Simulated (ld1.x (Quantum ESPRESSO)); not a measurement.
# Transferability test, PAW potential for Pb

* Element: lead (Pb)
* Generator: ld1.x (Quantum ESPRESSO) 7.5
* Type: PAW
* Functional: PBE
* Relativity: non-relativistic
* Frozen core: [Xe] 4f14
* Valence charge: 14
* Reference configuration: 5d10 6s2 6p2
* Partial waves: 6s (bound): rcut 1.70, rcutus 2.20 bohr; 6s channel at -0.25 Ry: rcut 1.70, rcutus 2.20 bohr; 6p (bound): rcut 2.10, rcutus 2.75 bohr; 6p channel at 0.25 Ry: rcut 2.10, rcutus 2.75 bohr; 5d (bound): rcut 2.00, rcutus 2.25 bohr; 5d channel at -1.4 Ry: rcut 2.00, rcutus 2.25 bohr
* Local potential: all-electron potential smoothed inside 1.70 bohr (lloc = -1)
* Core correction: Bessel-smoothed model core, default radius (core density twice the valence density)
* Augmentation charge: BG, radius 1.20 bohr

Energies are relative to the spin-unpolarised reference configuration 5d10 6s2 6p2; without spin polarisation the order of configurations can differ from experiment. Not all tests gave a result: test run stopped at test 4 of 7 (negative rho).

| valence configuration | charge | ΔE all-electron (eV) | error AE − PS (meV) |
| --- | --- | --- | --- |
| 5d10 6s2 6p1 | +1 | 6.713 | +8.8 |
| 5d10 6s2 6p0 | +2 | 20.108 | +42 |
| 5d10 6s1 6p0 | +3 | 48.567 | +88 |

These tests converged, but a pseudo level misses the all-electron one widely, so the file describes the atom poorly there or has found another state: 5d10 6s1 6p0: empty 6p by 4.6 eV.

Note: ghost state, extra bound levels that the all-electron valence spectrum of the same l lacks: s at -99.8 eV. A true bound ghost makes a file unfit for plane-wave use.

The run behind this took 2.1 s of wall time on one thread (processor not recorded).
